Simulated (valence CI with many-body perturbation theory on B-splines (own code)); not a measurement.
Sensitivity of CI+MBPT for Rf³¹⁺

Computed by relativistic CI+MBPT: five valence electrons over a frozen Dirac-Fock core [Xe] 4f14, radial functions for each j: 6 s, 6 p, 5 d, 5 f, 1 g, with the one-electron correlation potential Σ1, the two-electron term Σ2, the three-electron term Σ3, Breit, model QED; selected CI, second order for the rest, scaled by the run's own slope (own B-spline code, finite nucleus).

No measured spectrum was set against this ion. As an estimate, large intervals hold to a few tenths of a per cent, small ones and those within an open d or f shell to about a per cent. Only levels of the ground parity were solved; by the run's estimate the other parity begins above the list, which can be wrong where configurations are misplaced.

The reference run has the lowest level (5d3/2^4 5d5/2) J=5/2 and an ionisation energy of 973.200 eV. Its largest variational space holds 10000 state functions.

Levels are named by their leading jj configuration (3d3/2^4 stands for four electrons in 3d with j = 3/2), which in mixed levels can hold well under half, so a name can repeat and another be missing. Letters in brackets count levels of one name in rising energy.

Changed runs:
A. lowest core n in screening and Σ2 4 → 2
B. natural orbitals for correlation on → off; highest l in the core sums 6 → 4
C. logarithmic knot step 0.27 → 0.2; screening of Σ1 on → off
D. start configuration 5d5 → 5d6 (bad on purpose)

Excitation energies of the reference run in cm⁻¹, and shifts in cm⁻¹:

```csv
Level,Reference,A,B,C
(5d3/2^3 5d5/2^2) J=5/2 [a],164286,+19,-211,+511
(5d3/2^3 5d5/2^2) J=7/2 [a],190805,+8.7,+119,+505
(5d3/2^3 5d5/2^2) J=3/2 [a],194198,+11,+137,+504
(5d3/2^3 5d5/2^2) J=11/2,197572,+10,+221,+511
(5d3/2^3 5d5/2^2) J=9/2,207092,+2.4,+366,+511
(5d3/2^3 5d5/2^2) J=5/2 [b],214524,+2.1,+346,+512
(5d3/2^3 5d5/2^2) J=1/2,222400,+0.7,+388,+521
(5d3/2^3 5d5/2^2) J=7/2 [b],224105,-4.7,+526,+507
(5d3/2^3 5d5/2^2) J=3/2 [b],262886,-2.4,+763,+517
(5d3/2^2 5d5/2^3) J=5/2 [a],352962,+35,-191,+1005
(5d3/2^2 5d5/2^3) J=7/2 [a],373139,+24,+73,+1014
(5d3/2^2 5d5/2^3) J=11/2,377647,+27,+184,+1014
Ionisation energy (eV),973.200,-0.010,+0.114,+0.250
```

Run D: It gave no result: the electrons of core and valence do not add up to the charge. The program said: "core and valence hold 74 electrons, the ion has 73".

Timing: 4 of the runs behind this needed 1.9 to 3 min of wall time each, on one thread of Intel Xeon Platinum 8259CL (Skylake/Cascade Lake). The hosts were shared, so the times are rough.
